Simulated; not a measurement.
All-electron atom: Ho II in [Xe] 4f11 6s1.

All-electron calculation, scalar-relativistic Kohn-Sham, exchange-only PBE, spin-polarised, spherical densities, point nucleus; open shells are filled with parallel spins first (spin-orbit coupling, left out, can overturn this in heavy ions). Program: a radial shooting solver on a logarithmic mesh with Libxc functionals.

Energy parts (eV):
part                  energy
total             -343199.70
kinetic            371313.73
electron-nucleus  -840881.93
Hartree            133614.69
exchange            -7246.18

Orbitals (lengths in bohr, moments of r in powers of bohr; <r^-3> diverges for s and p1/2; r(max) is where P^2 peaks):
| orbital | occ. | eigenvalue (eV) | r(max) | <r^-3> |
|---|---|---|---|---|
| 1s up | 1 | -55507.81 | 0.01311 | - |
| 1s down | 1 | -55507.80 | 0.01311 | - |
| 2s up | 1 | -9288.920 | 0.07461 | - |
| 2s down | 1 | -9288.887 | 0.07461 | - |
| 2p up | 3 | -8229.172 | 0.06060 | 13550 |
| 2p down | 3 | -8229.147 | 0.06060 | 13550 |
| 3s up | 1 | -2079.078 | 0.2112 | - |
| 3s down | 1 | -2077.810 | 0.2112 | - |
| 3p up | 3 | -1755.324 | 0.2077 | 2900 |
| 3p down | 3 | -1754.057 | 0.2077 | 2903 |
| 3d up | 5 | -1344.674 | 0.1696 | 386.5 |
| 3d down | 5 | -1343.707 | 0.1695 | 386.9 |
| 4s up | 1 | -415.9484 | 0.4837 | - |
| 4s down | 1 | -413.1340 | 0.4837 | - |
| 4p up | 3 | -309.4212 | 0.5054 | 652.6 |
| 4p down | 3 | -306.6382 | 0.5054 | 651.9 |
| 4d up | 5 | -165.6281 | 0.5228 | 72.91 |
| 4d down | 5 | -162.8760 | 0.5228 | 72.77 |
| 4f up | 7 | -9.5545 | 0.5230 | 9.843 |
| 4f down | 4 | -7.1151 | 0.5243 | 9.591 |
| 5s up | 1 | -56.4437 | 1.132 | - |
| 5s down | 1 | -54.9412 | 1.138 | - |
| 5p up | 3 | -31.8030 | 1.296 | 81.43 |
| 5p down | 3 | -30.6242 | 1.305 | 79.37 |
| 6s up | 1 | -8.9649 | 3.218 | - |
| 6s down | 0 | -7.7779 | 3.203 | - |

The highest occupied level is 4f down at -7.115 eV. The configuration is held as typed, so some empty levels lie below it. Summed over all electrons, <r^2> = 54.08 bohr^2, which gives a Langevin (diamagnetic) susceptibility term of -42.8 x 10^-6 cm^3/mol. For comparison, the ionisation energy in NIST's Atomic Spectra Database is 11.78 eV (semi-empirical). In exact Kohn-Sham theory the highest level is minus the ionisation energy, but local and semilocal functionals leave it too shallow, through self-interaction and a potential that decays too fast; potentials with the right tail come closer. The density falls to 0.001 e/bohr^3 at r = 4.42 bohr. Spin moment in Bohr magnetons: 4.

The calculation behind this took 0.32 s on one thread (processor not recorded).
